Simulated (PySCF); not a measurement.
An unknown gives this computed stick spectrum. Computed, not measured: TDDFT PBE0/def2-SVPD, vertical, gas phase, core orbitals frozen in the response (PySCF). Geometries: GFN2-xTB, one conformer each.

| state | ν̃ (cm⁻¹) | f | main configurations (H = HOMO, L = LUMO) |
| --- | --- | --- | --- |
| S1 | 39540 | 0.0030 | H→L (63%), H→L+1 (29%) |
| S2 | 42110 | 0.0029 | H-1→L+1 (38%), H-1→L (35%), H→L+1 (19%) |
| S3 | 48720 | 0.020 | H→L+1 (47%), H→L (25%), H-1→L+1 (15%) |
| S4 | 51710 | 0.0020 | H-1→L (44%), H-1→L+1 (34%), H→L+2 (14%) |
| S5 | 52680 | 0.0046 | H→L+2 (80%), H-1→L+1 (9%) |
| S6 | 56740 | 0.034 | H→L+3 (97%) |

Triplets computed (Tamm–Dancoff): 4.12, 4.38 eV.

Question: Which candidate is it? All have the formula C6H10N2.
A. `[H]/N=C\[C@@H]1CC=NCC1`
B. `CCc1[nH]ncc1C`
C. `CCC1=CN(C)N=C1`
D. `Cc1cnn(C)c1C`

Answer: A. Its S1, at 4.90 eV, is the lowest among the candidates; the nearest of the others has S1 at 5.91 eV. S1 is HOMO→LUMO (63%), HOMO→LUMO+1 (29%). Löwdin shares by element: HOMO nitrogen 47% or more, carbon 27% or more (atoms not listed hold the other 27%); LUMO nitrogen 34%, carbon 32% or more (atoms not listed hold the other 34%). At the same level the other candidates give, for their lowest levels:
- `CCc1[nH]ncc1C`: 5.99 eV (f 0.036); 6.42 eV (f 0.080); 6.58 eV (f 0.003); 6.69 eV (f 0.050); 6.78 eV (f 0.005); T1 4.52 eV; HOMO -6.55, LUMO 0.41 eV
- `CCc1cnn(C)c1`: 6.30 eV (f 0.133); 6.42 eV (f 0.023); 6.73 eV (f 0.012); 6.74 eV (f 0.007); 6.77 eV (f 0.000); T1 4.62 eV; HOMO -6.73, LUMO 0.46 eV
- `Cc1cnn(C)c1C`: 5.91 eV (f 0.000); 6.30 eV (f 0.121); 6.37 eV (f 0.011); 6.63 eV (f 0.001); 6.73 eV (f 0.076); T1 4.50 eV; HOMO -6.44, LUMO 0.53 eV

Cost: 4 timed runs behind this (TDDFT PBE0/def2-SVPD; inputs of 18 atoms) needed 30 to 78 s of wall time each, on one thread of various AMD EPYC and Arm Neoverse processors (where recorded). Some hosts were shared, so the times are rough.
